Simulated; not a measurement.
Exchange energies: the exact (Fock) value of the Kohn-Sham orbitals and density-functional approximations, as 100 (|E| - |E exact|)/|E exact|, negative where the magnitude is too small. Species: Mg+ [Ne] 3s1; Lu+ [Xe] 4f14 6s2; Ba [Xe] 6s2; Ra2+ [Rn]; As [Ar] 3d10 4s2 4p3. Method: non-relativistic Kohn-Sham, LDA (Slater exchange, Perdew-Wang correlation), spin-polarised, spherical densities, point nucleus; computed with a radial shooting solver on a logarithmic mesh with Libxc functionals. Every spin shell is full or empty, so the densities are truly spherical. Functionals are evaluated on that one density, not self-consistently.

| functional | Mg+ | Lu+ | Ba | Ra2+ | As |
|---|---|---|---|---|---|
| exact (hartree) | -15.7784 | -282.176 | -188.973 | -401.012 | -81.3170 |
| LDA | -8.54 | -3.80 | -4.63 | -3.69 | -5.59 |
| PBE | -0.42 | -0.11 | -0.41 | -0.38 | -0.28 |
| revPBE | +0.10 | -0.02 | -0.29 | -0.30 | -0.08 |
| RPBE | +0.27 | +0.02 | -0.24 | -0.27 | 0.00 |
| PW86 | +0.78 | -0.09 | -0.23 | -0.46 | +0.23 |
| WC | -1.62 | -0.42 | -0.81 | -0.64 | -0.87 |
| revTPSS | -0.16 | -0.69 | -0.93 | -0.93 | -0.66 |
| Tao-Mo | +0.16 | -0.61 | -0.82 | -0.87 | -0.51 |
| MVS | -0.08 | +0.21 | +0.04 | +0.03 | +0.12 |

Time and hardware: 5 timed runs behind this took 0.12 to 0.32 s of wall time each (median 0.26 s), on one thread (processor not recorded).
